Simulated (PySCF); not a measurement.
A side-by-side comparison of computed properties.

First species: C6H7NSi.
SMILES: `N#CC(C[SiH2]C#C)=C`

Second species: C₄H₇OP.
SMILES: `COC1=C(C)P1`

Levels: B3LYP/def2-SVPD for dipole moment, HOMO energy, LUMO energy, HOMO–LUMO gap, static isotropic polarisability and electronic spatial extent ⟨r²⟩ about the centre of nuclear charge; TDDFT B3LYP/def2-SVPD for lowest singlet excitation; TDA B3LYP/def2-SVPD for lowest triplet excitation (Tamm–Dancoff); GFN2-xTB for rotational constant A and rotational constant C. Geometries: GFN2-xTB. All species are isolated and taken at one optimised geometry, non-relativistic unless stated. Electronic properties by PySCF.

Dipoles, sizes and rotational constants follow the conformer. The torsions of the flexible species, by atom-mapped SMILES:
- `[CH:1]#[C:2][SiH2:3][CH2:4][C:5](=[CH2:6])[C:7]#[N:8]`: C2–Si3–C4–C5 -60°, Si3–C4–C5–C6 98°
- `[CH3:1][O:2][C:3]1=[C:4]([CH3:5])[PH:6]1`: C1–O2–C3–C4 -172°

| property | column X | column Y |
| --- | --- | --- |
| dipole moment | 4.08 D | 1.05 D |
| HOMO energy | -7.58 eV | -5.88 eV |
| LUMO energy | -1.67 eV | 0.00 eV |
| HOMO–LUMO gap | 5.91 eV | 5.88 eV |
| lowest singlet excitation | 5.73 eV | 4.78 eV |
| lowest triplet excitation (Tamm–Dancoff) | 3.60 eV | 4.08 eV |
| static isotropic polarisability | 98.3 au | 79.1 au |
| electronic spatial extent ⟨r²⟩ about the centre of nuclear charge | 1279 bohr² | 829 bohr² |
| rotational constant A | 2.577 GHz | 4.512 GHz |
| rotational constant C | 0.957 GHz | 1.462 GHz |

(1) Which column belongs to which species?

(2) How does each property change from the first species to the second?

Answers

(1) Column X is the first species and column Y the second. The first has 15 atoms and 64 electrons, the second 13 and 54.

(2) dipole moment -3.03 D; HOMO energy +1.70 eV; LUMO energy +1.67 eV; HOMO–LUMO gap -0.03 eV; lowest singlet excitation -0.95 eV; lowest triplet excitation (Tamm–Dancoff) +0.48 eV; static isotropic polarisability -19.2 au; electronic spatial extent ⟨r²⟩ about the centre of nuclear charge -450 bohr²; rotational constant A +1.935 GHz; rotational constant C +0.505 GHz.

On the first: The principal polarisabilities are 80.5, 97.3 and 117.0 au; their mean is the isotropic value. In atomic units the dipole is 1.60 e·bohr (1 au = 2.5417 D).

On the second: In atomic units the dipole is 0.41 e·bohr (1 au = 2.5417 D). The 8 singlets span 4.78 to 6.67 eV, and their oscillator strengths add up to 0.14.

Of two timed runs behind this (TDDFT B3LYP/def2-SVPD; inputs of 13 to 15 atoms), the shorter needed 49 s of wall time and the longer 59 s, on one thread of Arm Neoverse V2 (where recorded). Some hosts were shared with other jobs, which can slow a run.
